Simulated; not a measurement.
Gas-phase electronic energies from the program, PBE0-D4/def2-TZVP geometries. CBS: MP2 limit from def2 TZ/QZ plus the TZ coupled-cluster correction, frozen cores. This one scheme is used for every species. Double bonds are as drawn, so ΔE can hold a change between cis and trans. Functionals use def2-TZVPP. B3LYP here is the variant with VWN-RPA as its local correlation; programs differ in this. Scalar relativity is left out up to krypton. Each species was taken in one conformer, which may not be the lowest.

`C/C(F)=[CH]\[ZnH]` + NH₃ → `C/C(F)=C/N` + `[ZnH2]`  (substitution at a C–Zn bond)

`C/C(F)=[CH]\[ZnH]`:

Cartesian coordinates in Å:
```
C 0.675 -0.536 -1.049
C 0.185 -0.750 0.336
F 0.542 -1.987 0.764
C -0.503 0.055 1.135
Zn -1.068 1.821 0.655
H 0.400 0.451 -1.420
H 1.764 -0.635 -1.085
H 0.258 -1.293 -1.720
H -0.732 -0.364 2.113
H -1.521 3.238 0.270
```

NH₃:

```xyz
4

N    -0.133    0.113   -0.221
H    -0.225    0.688    0.607
H    -0.499   -0.802    0.011
H     0.857    0.001   -0.397
```

`C/C(F)=C/N`:

Cartesian coordinates in Å:
```
C 0.051 1.311 -1.122
C -0.313 0.144 -0.294
F -1.593 -0.279 -0.488
C 0.437 -0.528 0.572
N 0.052 -1.686 1.237
H 1.078 1.613 -0.914
H -0.608 2.160 -0.917
H -0.030 1.081 -2.189
H 1.458 -0.202 0.729
H 0.413 -1.763 2.174
H -0.944 -1.850 1.212
```

`[ZnH2]`:

Cartesian coordinates in Å:
```
Zn 0.000 0.000 0.000
H -1.497 -0.295 -0.237
H 1.497 0.295 0.237
```

Question: Is it downhill or uphill in electronic energy at CCSD(T)/CBS, and by how much? (Estimate.)

Answer: the program gave: Uphill: ΔE = +15.2 kcal/mol.

Question: What do these levels give: PBE0-D4, ωB97X-V, ωB97M-V, B2PLYP, PBE, PBE0, B3LYP, MP2/def2-TZVPP, SCS-MP2/def2-TZVPP, SCS-MP2/def2-QZVPP, HF/CBS(def2), CCSD/CBS(def2)? (An estimate is asked.)

Answer: The calculation gave: PBE0-D4 11.8, ωB97X-V 12.2, ωB97M-V 13.0, B2PLYP 13.5, PBE 11.7, PBE0 11.6, B3LYP 11.6, MP2/def2-TZVPP 16.7, SCS-MP2/def2-TZVPP 15.2, SCS-MP2/def2-QZVPP 15.5, HF/CBS(def2) 10.7, CCSD/CBS(def2) 14.6 kcal/mol.

Largest T1 diagnostic among the species: 0.016.

In def2-TZVPP, CCSD(T) changes the Hartree–Fock value by +4.1 kcal/mol (the triples alone add +0.6 kcal/mol) and MP2 changes it by +6.0 kcal/mol.

Wall times of runs on species here (3 to 11 atoms): PBE0-D4/def2-TZVPP single point (4 runs), 0.46 to 4.1 s each on 2 to 4 threads; wB97X-V/def2-TZVPP single point (4 runs), 1.9 to 10 s each on 2 to 4 threads; wB97M-V/def2-TZVPP single point (4 runs), 1.9 to 15 s each on 2 to 4 threads; CCSD(T)/def2-QZVPP single point, 10 s on 2 threads; PBE0-D4/def2-TZVP relaxation (4 runs), 2.4 to 33 s each on 2 to 4 threads; CCSD(T)/def2-TZVPP single point (2 runs), 1.6 to 80 s each on 2 to 4 threads. They ran on various AMD EPYC, Arm Neoverse and Intel Xeon processors (where recorded). Some hosts were shared, so the times are rough. The program was a development build.
